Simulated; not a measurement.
Th4+, 86 electrons, occupied as [Xe] 4f14 5d10 6p6 6d2 (not the ground configuration).

Method: scalar-relativistic Kohn-Sham, BLYP, spin-polarised, spherical densities, point nucleus; open shells are filled with parallel spins first (spin-orbit coupling, left out, can overturn this in heavy ions); computed with a radial shooting solver on a logarithmic mesh with Libxc functionals.

Energy parts (eV):
total: -719549.27
kinetic: 839781.85
electron-nucleus: -1812020.25
Hartree: 265022.35
exchange-correlation: -12333.22

Orbitals (lengths in bohr, moments of r in powers of bohr; <r^-3> diverges for s and p1/2; r(max) is where P^2 peaks; r(90%) holds 90 % of the orbital's charge):
orbital,occ.,eigenvalue (eV),r(max),<r^-3>,r(90%),<1/r>
1s up,1,-110116.2,0.008436,-,0.0260,118.3
1s down,1,-110116.2,0.008436,-,0.0260,118.3
2s up,1,-20453.79,0.04991,-,0.0924,27.85
2s down,1,-20453.74,0.04991,-,0.0924,27.85
2p up,3,-17114.77,0.04243,43330,0.0897,23.49
2p down,3,-17114.72,0.04243,43330,0.0897,23.49
3s up,1,-5157.903,0.1411,-,0.224,10.28
3s down,1,-5157.880,0.1411,-,0.224,10.28
3p up,3,-4226.190,0.1434,10420,0.234,9.045
3p down,3,-4226.165,0.1434,10420,0.234,9.045
3d up,5,-3392.858,0.1171,1180,0.220,8.413
3d down,5,-3392.818,0.1171,1180,0.220,8.413
4s up,1,-1328.216,0.3147,-,0.474,4.475
4s down,1,-1328.168,0.3147,-,0.474,4.475
4p up,3,-1023.740,0.3355,2706,0.515,3.953
4p down,3,-1023.694,0.3355,2705,0.515,3.953
4d up,5,-708.7947,0.3390,277.7,0.549,3.570
4d down,5,-708.7406,0.3390,277.7,0.549,3.570
4f up,7,-371.5916,0.2961,61.19,0.576,3.221
4f down,7,-371.5331,0.2961,61.20,0.576,3.222
5s up,1,-325.0983,0.6591,-,0.983,1.999
5s down,1,-324.9352,0.6591,-,0.983,1.999
5p up,3,-232.1216,0.7320,622.7,1.11,1.729
5p down,3,-231.9715,0.7320,622.5,1.11,1.729
5d up,5,-131.9666,0.8322,51.77,1.34,1.430
5d down,5,-131.8229,0.8323,51.78,1.34,1.430
6p up,3,-59.9090,1.632,119.6,2.50,0.7320
6p down,3,-58.8834,1.621,122.8,2.49,0.7386
6d up,2,-34.9766,2.110,7.833,3.35,0.5465
6d down,0,-33.7128,2.105,7.797,3.39,0.5440

The highest occupied level is 6d up at -34.977 eV. The density falls to 0.001 e/bohr^3 at r = 3.86 bohr. Spin moment in Bohr magnetons: 2. Summed over all electrons, <r^2> = 53.25 bohr^2, which gives a Langevin (diamagnetic) susceptibility term of -42.2 x 10^-6 cm^3/mol.

Run on one thread of a shared host, so times are rough (Arm Neoverse V2): 0.32 s of CPU time, 0.32 s wall, 15 iterations on 2516 mesh points.
